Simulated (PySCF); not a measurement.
Method: PySCF with TPSSh-D3(BJ)/def2-TZVP // BP86-D3(BJ)/def2-SVP. Isolated molecules, 0 K electronic values unless said otherwise. One relaxed conformer stands for a flexible species; it need not be the lowest. 

Reference species: [Zn(N(CH3)2)2] (neutral, multiplicity 1).

* **charge on the central atom (Mulliken)**: 0.16 e
* **coordination number**: 2
* **HOMO–LUMO gap**: 4.47 eV
* **charge on the central atom (meta-Löwdin)**: 1.12 e

Changed species: [Zn(OH)(N(CH3)2)] (1 of 2 OH replaced by N(CH3)2; the reference has 2 of 2 OH replaced by N(CH3)2).

Task: Predict the effect on the charge on the central atom (Mulliken), coordination number, HOMO–LUMO gap and charge on the central atom (meta-Löwdin).

Result: the charge on the central atom (Mulliken) rises by 0.22 e, to 0.38 e; the coordination number hardly moves; the HOMO–LUMO gap decreases by 0.31 eV, to 4.16 eV; the charge on the central atom (meta-Löwdin) rises by 0.07 e, to 1.19 e.
